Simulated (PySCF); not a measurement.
BBrH4N2. Atoms are numbered in the order given.

```xyz
8

B      0.0000     0.0000    -0.9636
Br     0.0000     0.0000     0.9934
N      0.0000     1.2476    -1.6094
H      0.0000     2.1159    -1.0958
H      0.0000     1.3546    -2.6141
N      0.0000    -1.2476    -1.6094
H      0.0000    -1.3546    -2.6141
H      0.0000    -2.1159    -1.0958
```

Geometry: PBE0-D3(BJ)/def2-SVP. This is a generated structure with no PubChem entry under its InChIKey; it may be hypothetical. One conformer was computed; it need not be the lowest.

Calculation: PBE/def2-TZVP in PySCF.

ESP charges are fitted to the potential on shells at 1.4 to 2.0 van der Waals radii. Atomic charges (e):

```
atom    IAO  Löwdin  Mulliken  meta-Löwdin  ESP fit
----  -----  ------  --------  -----------  -------
B1     0.19   -1.20      0.21         0.14     0.55
Br2   -0.13    0.42     -0.22        -0.17    -0.21
N3    -0.59    0.03     -0.45        -0.48    -0.98
H4     0.29    0.18      0.24         0.25     0.39
H5     0.27    0.18      0.22         0.24     0.43
N6    -0.59    0.03     -0.45        -0.48    -0.98
H7     0.27    0.18      0.22         0.24     0.43
H8     0.29    0.18      0.24         0.25     0.39
```

Computed Mayer and Wiberg (Löwdin basis) orders of the bonds:
```tsv
bond	Mayer	Wiberg
B1–Br2	1.13	1.89
B1–N3	1.33	1.82
N3–H4	0.91	0.90
N3–H5	0.91	0.90
B1–N6	1.33	1.82
N6–H7	0.91	0.90
N6–H8	0.91	0.90
```
